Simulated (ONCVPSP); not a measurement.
**Pseudopotential generation for rhenium: ONCV, LDA (Perdew-Zunger), scalar-relativistic.**

Input for ONCVPSP 4.0.1:

```
# ATOM AND REFERENCE CONFIGURATION
# atsym  z   nc   nv     iexc    psfile
  Re 75.00   10    4        3      upf
#
#   n    l    f
    1    0    2.00
    2    0    2.00
    2    1    6.00
    3    0    2.00
    3    1    6.00
    3    2   10.00
    4    0    2.00
    4    1    6.00
    4    2   10.00
    4    3   14.00
    5    0    2.00
    5    1    6.00
    5    2    5.50
    6    0    1.50
#
# PSEUDOPOTENTIAL AND OPTIMIZATION
# lmax
    2
#
#   l,   rc,      ep,       ncon, nbas, qcut
    0    1.95    0.00    4    7    6.20
    1    2.05    0.00    5    8    8.20
    2    2.75    0.00    4    9    6.60
#
# LOCAL POTENTIAL
# lloc, lpopt,  rc(5),   dvloc0
    4    4    1.55   -1.00
#
# VANDERBILT-KLEINMAN-BYLANDER PROJECTORs
# l, nproj, debl
    0    3    1.60
    1    2    3.00
    2    2    2.20
#
# MODEL CORE CHARGE
# icmod, fcfact, rcfact
    2    0.40    0.75
#
# LOG DERIVATIVE ANALYSIS
# epsh1, epsh2, depsh
   -5.00    5.00    0.04
#
# OUTPUT GRID
# rlmax, drl
    6.00    0.01
#
# TEST CONFIGURATIONS
# ncnf
    4
# nvcnf
#   n    l    f
    4
    5    0    2.00
    5    1    6.00
    5    2    5.00
    6    0    2.00
#
    4
    5    0    2.00
    5    1    6.00
    5    2    5.00
    6    0    1.00
#
    4
    5    0    2.00
    5    1    6.00
    5    2    5.00
    6    0    0.00
#
    4
    5    0    2.00
    5    1    6.00
    5    2    4.00
    6    0    0.00
#
```

Command:

```bash
oncvpsp.x < Re.dat > Re.out
```

The program printed (shortened: citation, most of the input echo, consistency checks and plot data are left out):

```
ONCVPSP  (Optimized Norm-Conservinng Vanderbilt PSeudopotential)
scalar-relativistic version 4.0.1

#   n    l    f        energy (Ha)
    1    0    2.00    -2.6315001E+03
    2    0    2.00    -4.5626104E+02
    2    1    6.00    -3.9829912E+02
    3    0    2.00    -1.0558350E+02
    3    1    6.00    -8.8496114E+01
    3    2   10.00    -6.9097672E+01
    4    0    2.00    -2.1975916E+01
    4    1    6.00    -1.6369125E+01
    4    2   10.00    -9.3356855E+00
    4    3   14.00    -1.5235835E+00
    5    0    2.00    -3.1015306E+00
    5    1    6.00    -1.6967328E+00
    5    2    5.50    -1.7874221E-01
    6    0    1.50    -2.1468635E-01

Reference configufation results
  iterations    27
  all-electron total energy (Ha)   -1.66825946D+04

Begin loop to  construct optimized pseudo wave functions
and semi-local pseudopoentials for all angular momenta

   Wellstate for l =  0  n =  7
     eigenvalue =   1.3853
     asymptotic potential =   1.8853
     half-point radius =  3.4181

Calculating optimized projector #   1

 for l=   0

    Fraction of norm inside rc  0.985660
    Optimizing pswf for qcut=   6.21 a_B^-1,  ecut=  19.27 Ha
    Residual kinetic energy error=  3.22D-06 Ha

    Energy error per electron        Cutoff
         Ha          eV             Ha
         0.01000     0.27211        5.28
         0.00100     0.02721       12.08
         0.00010     0.00272       15.48
         0.00001     0.00027       17.94

Calculating optimized projector #   2

 for l=   0

    Fraction of norm inside rc  0.122250
    Optimizing pswf for qcut=   6.21 a_B^-1,  ecut=  19.27 Ha
    Residual kinetic energy error=  1.91D-05 Ha

    Energy error per electron        Cutoff
         Ha          eV             Ha
         0.01000     0.27211        4.59
         0.00100     0.02721       12.86
         0.00010     0.00272       16.75
         0.00001     0.00027       24.80

Calculating optimized projector #   3

 for l=   0

    Fraction of norm inside rc  0.188063
    Optimizing pswf for qcut=   6.21 a_B^-1,  ecut=  19.27 Ha
    Residual kinetic energy error=  1.36D-04 Ha

    Energy error per electron        Cutoff
         Ha          eV             Ha
         0.01000     0.27211       10.29
         0.00100     0.02721       16.04
         0.00010     0.00272       20.07
         0.00001     0.00027       33.09

   Wellstate for l =  1  n =  7
     eigenvalue =   1.3033
     asymptotic potential =   1.8033
     half-point radius =  4.0405

Calculating optimized projector #   1

 for l=   1

    Fraction of norm inside rc  0.959710
    Optimizing pswf for qcut=   8.20 a_B^-1,  ecut=  33.64 Ha
    Residual kinetic energy error=  1.34D-07 Ha

    Energy error per electron        Cutoff
         Ha          eV             Ha
         0.01000     0.27211        9.10
         0.00100     0.02721       17.73
         0.00010     0.00272       24.09
         0.00001     0.00027       28.18

Calculating optimized projector #   2

 for l=   1

    Fraction of norm inside rc  0.155738
    Optimizing pswf for qcut=   8.20 a_B^-1,  ecut=  33.64 Ha
    Residual kinetic energy error=  2.95D-07 Ha

    Energy error per electron        Cutoff
         Ha          eV             Ha
         0.01000     0.27211        8.60
         0.00100     0.02721       17.02
         0.00010     0.00272       24.47
         0.00001     0.00027       28.76

   Wellstate for l =  2  n =  8
     eigenvalue =   2.0213
     asymptotic potential =   2.5213
     half-point radius =  5.5038

Calculating optimized projector #   1

 for l=   2

    Fraction of norm inside rc  0.831695
    Optimizing pswf for qcut=   6.60 a_B^-1,  ecut=  21.81 Ha
    Residual kinetic energy error=  4.31D-09 Ha

    Energy error per electron        Cutoff
         Ha          eV             Ha
         0.01000     0.27211        9.97
         0.00100     0.02721       12.83
         0.00010     0.00272       15.25
         0.00001     0.00027       17.16

Calculating optimized projector #   2

 for l=   2

    Fraction of norm inside rc  0.193842
    Optimizing pswf for qcut=   6.60 a_B^-1,  ecut=  21.81 Ha
    Residual kinetic energy error=  8.23D-08 Ha

    Energy error per electron        Cutoff
         Ha          eV             Ha
         0.01000     0.27211       10.82
         0.00100     0.02721       13.95
         0.00010     0.00272       16.49
         0.00001     0.00027       18.53

Construct Vanderbilt / Kleinmman-Bylander projectors

B matrix Hermiticity error, ll=   0
   1   2    4.0658E-04
   1   3   -7.7994E-04
   2   3    1.0537E-04

  Orthonormal projector coefficients  5.4968E+00  1.0395E+00 -7.5688E-01

B matrix Hermiticity error, ll=   1
   1   2   -4.0817E-04

  Orthonormal projector coefficients  1.3436E+01  9.1418E-01

B matrix Hermiticity error, ll=   2
   1   2    1.4419E-04

  Orthonormal projector coefficients  1.6191E+00 -2.9922E-01

Model core correction analysis
  based on d2Exc/dn_idn_j

d2excae - all-electron derivatives

   -2.581015D-02   -2.281571D-02   -1.068870D-02   -1.841218D-03
   -2.281544D-02   -2.271391D-02   -1.364730D-02   -2.995340D-03
   -1.068838D-02   -1.364724D-02   -1.617763D-02   -1.187948D-02
   -1.841110D-03   -2.995157D-03   -1.187756D-02   -2.202090D-02

d2excps - pseudofunction derivatives with no core correction

   -5.325029D-02   -3.487355D-02   -1.249691D-02   -4.036676D-03
   -3.487501D-02   -3.204377D-02   -1.631446D-02   -3.796395D-03
   -1.249688D-02   -1.631455D-02   -1.794101D-02   -1.213740D-02
   -4.037330D-03   -3.796274D-03   -1.213551D-02   -2.223632D-02

rms 2nd derivative error    8.536014E-03

amplitude prefactor, scale prefactor
    7.6444    1.2422

d2excps - pseudofunction derivatives with core correction

   -2.704260D-02   -2.247038D-02   -9.963916D-03   -2.110861D-03
   -2.247070D-02   -2.373848D-02   -1.413754D-02   -3.045407D-03
   -9.964294D-03   -1.413746D-02   -1.719096D-02   -1.201895D-02
   -2.110855D-03   -3.045203D-03   -1.201702D-02   -2.208089D-02

rms 2nd derivative error    5.893247E-04

Pseudoatom total energy  -80.185000

Diagnostic tests using Vanderbilt-Kleinman-Bylander pseudopotentials
  1 or more projectors used as specified by nproj input data

   l    rcore       rmatch      e in        delta e   norm test  slope test

   0   1.9501148   2.0093245  -3.1015306   0.0000022   1.0002591   1.0002365
   0   1.9501148   2.0093245  -0.2146863   0.0000016   1.0000317   1.0000242
   0   1.9501148   2.0093245   1.3853137   0.0000183   1.0002299   1.0002299

   1   2.0579840   2.1204689  -1.6967328   0.0000203   0.9998094   0.9998133
   1   2.0579840   2.1204689   1.3032672   0.0000734   1.0006073   1.0006073

   2   2.7589451   2.8427126  -0.1787422  -0.0000006   1.0000404   1.0000437
   2   2.7589451   2.8427126   2.0212578   0.0000090   1.0000746   1.0000746

 Testing for bound ghosts
   n   l    E NL Schr. Eq   E Basis Diag.   E Cutoff

   1   0       -3.101528       -3.101528     69.87
   2   0       -0.214685       -0.195880     69.87

   2   1       -1.696713       -1.696712     72.00

   3   2       -0.178743       -0.178594     58.31

 Testing for highly-localized positive-energy ghosts
       l    <radius>/rc     E Basis Diag.   E Cutoff

       1        0.244697       23.966521     72.00  WARNING - GHOST(+)

Test configuration 0

   n   l     f        eae           eps        diff
   1   0  2.0000-2631.50012310
   2   0  2.0000 -456.26104284
   2   1  6.0000 -398.29912372
   3   0  2.0000 -105.58349821
   3   1  6.0000  -88.49611402
   3   2 10.0000  -69.09767234
   4   0  2.0000  -21.97591642
   4   1  6.0000  -16.36912523
   4   2 10.0000   -9.33568547
   4   3 14.0000   -1.52358355
   5   0  2.0000   -3.10153060   -3.10152844    2.16D-06
   5   1  6.0000   -1.69673281   -1.69671250    2.03D-05
   5   2  5.5000   -0.17874221   -0.17874285   -6.38D-07
   6   0  1.5000   -0.21468635   -0.21468478    1.57D-06

    Total energies and differences
      AE_ref= -1.66825946D+04  AE_tst= -1.66825946D+04  dif=  0.00D+00
      PS_ref= -8.01849999D+01  PS_tst= -8.01849999D+01  dif=  1.42D-14
      PSP excitation error= -1.42D-14

Test configuration 1

   n   l     f        eae           eps        diff
   1   0  2.0000-2631.54074663
   2   0  2.0000 -456.30357537
   2   1  6.0000 -398.34159004
   3   0  2.0000 -105.62546266
   3   1  6.0000  -88.53807862
   3   2 10.0000  -69.13983358
   4   0  2.0000  -22.01781078
   4   1  6.0000  -16.41105872
   4   2 10.0000   -9.37771682
   4   3 14.0000   -1.56548898
   5   0  2.0000   -3.14230116   -3.14029787    2.00D-03
   5   1  6.0000   -1.73490939   -1.73432566    5.84D-04
   5   2  5.0000   -0.20477564   -0.20467027    1.05D-04
   6   0  2.0000   -0.22646386   -0.22644718    1.67D-05

    Total energies and differences
      AE_ref= -1.66825946D+04  AE_tst= -1.66826090D+04  dif= -1.44D-02
      PS_ref= -8.01849999D+01  PS_tst= -8.01994909D+01  dif= -1.45D-02
      PSP excitation error=  9.10D-05

Test configuration 2

   n   l     f        eae           eps        diff
   1   0  2.0000-2631.83069827
   2   0  2.0000 -456.59146883
   2   1  6.0000 -398.62955306
   3   0  2.0000 -105.91365359
   3   1  6.0000  -88.82627023
   3   2 10.0000  -69.42786191
   4   0  2.0000  -22.30613084
   4   1  6.0000  -16.69935802
   4   2 10.0000   -9.66592929
   4   3 14.0000   -1.85367142
   5   0  2.0000   -3.43063353   -3.43125464   -6.21D-04
   5   1  6.0000   -2.02377541   -2.02399167   -2.16D-04
   5   2  5.0000   -0.48540844   -0.48528650    1.22D-04
   6   0  1.0000   -0.47781404   -0.47788116   -6.71D-05

    Total energies and differences
      AE_ref= -1.66825946D+04  AE_tst= -1.66822593D+04  dif=  3.35D-01
      PS_ref= -8.01849999D+01  PS_tst= -7.98496508D+01  dif=  3.35D-01
      PSP excitation error= -3.87D-05

Test configuration 3

   n   l     f        eae           eps        diff
   1   0  2.0000-2632.16107410
   2   0  2.0000 -456.91904381
   2   1  6.0000 -398.95723207
   3   0  2.0000 -106.24128605
   3   1  6.0000  -89.15390533
   3   2 10.0000  -69.75532716
   4   0  2.0000  -22.63383128
   4   1  6.0000  -17.02702865
   4   2 10.0000   -9.99347588
   4   3 14.0000   -2.18103210
   5   0  2.0000   -3.75733091   -3.76197218   -4.64D-03
   5   1  6.0000   -2.35014691   -2.35175407   -1.61D-03
   5   2  5.0000   -0.79845072   -0.79842059    3.01D-05

    Total energies and differences
      AE_ref= -1.66825946D+04  AE_tst= -1.66816463D+04  dif=  9.48D-01
      PS_ref= -8.01849999D+01  PS_tst= -7.92362892D+01  dif=  9.49D-01
      PSP excitation error= -4.41D-04

Test configuration 4

   n   l     f        eae           eps        diff
   1   0  2.0000-2632.65417448
   2   0  2.0000 -457.41392199
   2   1  6.0000 -399.45210931
   3   0  2.0000 -106.73331806
   3   1  6.0000  -89.64594900
   3   2 10.0000  -70.24790301
   4   0  2.0000  -23.12514865
   4   1  6.0000  -17.51837892
   4   2 10.0000  -10.48487959
   4   3 14.0000   -2.67130909
   5   0  2.0000   -4.24044871   -4.24457860   -4.13D-03
   5   1  6.0000   -2.82350556   -2.82486960   -1.36D-03
   5   2  4.0000   -1.22674911   -1.22556602    1.18D-03

    Total energies and differences
      AE_ref= -1.66825946D+04  AE_tst= -1.66806377D+04  dif=  1.96D+00
      PS_ref= -8.01849999D+01  PS_tst= -7.82280559D+01  dif=  1.96D+00
      PSP excitation error= -9.84D-05
```

The run took about 6.6 s on one core of a shared server CPU.
